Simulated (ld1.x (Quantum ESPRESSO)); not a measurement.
## lanthanum ultrasoft: all-electron and pseudo phase curves

ld1.x (Quantum ESPRESSO) 7.5 input, shortened:

```
&input
   title='La', zed=57., rel=2, dft='PBE', iswitch=3,
   config='[Xe] 4f0 5d1.5 6s1.5 6p0', rel_dist='average'
 /
 &inputp
   pseudotype=3, tm=.true., lloc=-1, rcloc=2.50,
   nlcc=.true.,
   which_augfun='PSQ', rmatch_augfun=1.35
 /
8
5S  1  0   2.00   0.00  2.00  2.30  0.0
6S  2  0   1.50   0.00  2.00  2.30  0.0
5P  2  1   6.00   0.00  2.40  2.65  0.0
6P  3  1   0.00   0.00  2.40  2.65  0.0
5D  3  2   1.50   0.00  2.35  3.10  0.0
5D  3  2   0.00   1.05  2.35  3.10  0.0
4F  4  3   0.00   0.00  1.45  1.80  0.0
4F  4  3   0.00   2.80  1.45  1.80  0.0
 &test
   configts(1)='4f0 5s2 5p6 5d1.5 6s1.5 6p0'
 /
```

Open shells are filled in proportion to 2j + 1 (rel_dist='average').

The phase is arctan(r·u′/u) with u = r·R(r), unwrapped; energies in Ry, scanned from -5 to 5 Ry. A pole is an energy at which the radial function vanishes at the test radius. The pseudo phase is shifted by a multiple of π to meet the all-electron one at the reference energy, and phase errors are pseudo minus all-electron; the curves can meet again beyond the range given. Levels narrower than the energy grid can be missing from the lists of poles.

Question: For each channel, where are the poles, and over which energies does the pseudopotential scatter like the atom?

Answer:

| channel | radius (bohr) | reference energy (Ry) | poles, all-electron | poles, pseudo | unbroken range about the reference energy with phases within 0.05 rad | phase error 1 Ry above the reference energy (rad) |
| --- | --- | --- | --- | --- | --- | --- |
| s | 3.36 | -0.25 | -2.76, 1.87 | -2.76, 1.25, 3.93 | below 0.8 | -0.046 |
| p1/2 | 3.36 | -0.10 | -1.62, 2.72 | -1.62, 2.78 | below 4.6 | +0.004 |
| p3/2 | 3.36 | -0.08 | -1.41, 2.95 | -1.41, 3.04 | below 4.7 | +0.008 |
| d3/2 | 3.36 | -0.20 | 0.35, 4.65 | 0.35 | below 2.2 | +0.000 |
| d5/2 | 3.36 | -0.19 | 0.39, 4.71 | 0.39 | below 2.2 | +0.000 |
| f5/2 | 3.36 | -0.27 | -0.23, 2.61 | -0.23, 2.61 | the whole range | +0.001 |
| f7/2 | 3.36 | -0.25 | -0.21, 2.62 | -0.21, 2.62 | the whole range | +0.001 |

A Bessel basis up to 400 Ry misses an occupied level by 0.04 Ry, so cutoffs and ghosts were not judged. Its overlap operator is not positive definite in a basis up to 400 Ry (lowest eigenvalue p1/2 -0.07, p3/2 -0.0015, d3/2 -0.12, d5/2 -0.03), so the file is unfit for use: the generalised eigenproblem breaks down once the basis is large enough, and its test numbers describe a broken file.

Phases in the f7/2 channel:

| E (Ry) | all-electron | pseudo |
| --- | --- | --- |
| -5.00 | 1.443 | 1.443 |
| -4.74 | 1.440 | 1.440 |
| -4.48 | 1.437 | 1.437 |
| -4.22 | 1.433 | 1.433 |
| -3.96 | 1.429 | 1.429 |
| -3.70 | 1.424 | 1.424 |
| -3.44 | 1.420 | 1.420 |
| -3.18 | 1.414 | 1.414 |
| -2.92 | 1.408 | 1.408 |
| -2.66 | 1.402 | 1.402 |
| -2.40 | 1.394 | 1.394 |
| -2.14 | 1.385 | 1.385 |
| -1.88 | 1.375 | 1.375 |
| -1.62 | 1.363 | 1.363 |
| -1.36 | 1.347 | 1.347 |
| -1.10 | 1.328 | 1.328 |
| -0.84 | 1.300 | 1.300 |
| -0.58 | 1.250 | 1.250 |
| -0.32 | 0.915 | 0.915 |
| -0.06 | -1.810 | -1.810 |
| 0.20 | -1.918 | -1.918 |
| 0.46 | -2.029 | -2.029 |
| 0.72 | -2.220 | -2.220 |
| 0.98 | -2.664 | -2.663 |
| 1.24 | -3.567 | -3.565 |
| 1.50 | -4.187 | -4.186 |
| 1.76 | -4.440 | -4.439 |
| 2.02 | -4.565 | -4.565 |
| 2.28 | -4.642 | -4.642 |
| 2.54 | -4.697 | -4.697 |
| 2.80 | -4.743 | -4.743 |
| 3.06 | -4.785 | -4.785 |
| 3.32 | -4.829 | -4.829 |
| 3.58 | -4.882 | -4.882 |
| 3.84 | -4.957 | -4.956 |
| 4.10 | -5.085 | -5.082 |
| 4.36 | -5.376 | -5.364 |
| 4.62 | -6.239 | -6.193 |
| 4.88 | -7.170 | -7.143 |

Time and hardware: the run behind this took 6.2 s (wall time) on one thread (processor not recorded).
